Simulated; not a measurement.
Reaction (ligand exchange at a B–O bond): `[CH3][Al]([CH3])[O]B(O)O` + `FC(F)(F)[SeH]` → `OB(O)[Se]C(F)(F)F` + `[CH3][Al]([CH3])[OH]`

Program: an electronic-structure code. Geometries: PBE0-D4/def2-TZVP. ΔE: electronic, gas phase. CCSD(T)/CBS is the MP2 limit (def2-TZVPP, def2-QZVPP) plus CCSD(T) − MP2 in def2-TZVPP, frozen cores. DFT in def2-TZVPP. B3LYP here is the variant with VWN-RPA as its local correlation; programs differ in this. For Se outer-core shells are correlated without core-valence functions, which leaves a few kJ/mol of doubt a bond. Scalar relativity is left out up to krypton. One conformer a species, not always the lowest.

Q: Is it downhill or uphill in electronic energy at CCSD(T)/CBS, and by how much? (An estimate is asked.)

A: Computed: Uphill: ΔE = +72.9 kJ/mol.

Q: What do these levels give: PBE0-D4, B3LYP-D4, ωB97M-V, r2SCAN, PBE0, B3LYP, SCS-MP2/def2-TZVPP, CCSD(T)/def2-TZVPP, MP2/def2-QZVPP, SCS-MP2/def2-QZVPP, HF/CBS(def2), CCSD/CBS(def2)? (An estimate is asked.)

A: The calculation gave: PBE0-D4 70.6, B3LYP-D4 76.6, ωB97M-V 75.0, r2SCAN 72.7, PBE0 72.5, B3LYP 80.6, SCS-MP2/def2-TZVPP 75.5, CCSD(T)/def2-TZVPP 75.2, MP2/def2-QZVPP 68.2, SCS-MP2/def2-QZVPP 74.9, HF/CBS(def2) 104.1, CCSD/CBS(def2) 77.9 kJ/mol.

Largest T1 diagnostic among the species: 0.012.

The D4 term adds −4.0 kJ/mol with B3LYP and −1.9 kJ/mol with PBE0; it sums over pairs of atoms, weighted by their polarisabilities, and B3LYP, whose exchange is more repulsive, gets the larger term. In def2-TZVPP, CCSD(T) changes the Hartree–Fock value by −27.5 kJ/mol (the triples alone add −5.0 kJ/mol) and MP2 changes it by −33.6 kJ/mol. From PBE to PBE0 (25 % exact exchange), in def2-TZVPP and without D4, ΔE moves by +7.4 kJ/mol.

Wall-clock times of runs on species here (6 to 15 atoms): B3LYP-D4/def2-TZVPP single point (4 runs), 2.1 to 10 s each on 2 to 4 threads, plus one NVIDIA H100 GPU for 2 of the runs; PBE0-D4/def2-TZVP vibrational analysis (2 runs), 55 s to 4.7 min each on 2 to 4 threads. They ran on AMD EPYC 7R13 or Arm Neoverse V2 (where recorded). Some hosts and some GPUs were shared, so the times are rough. The program was a development build.
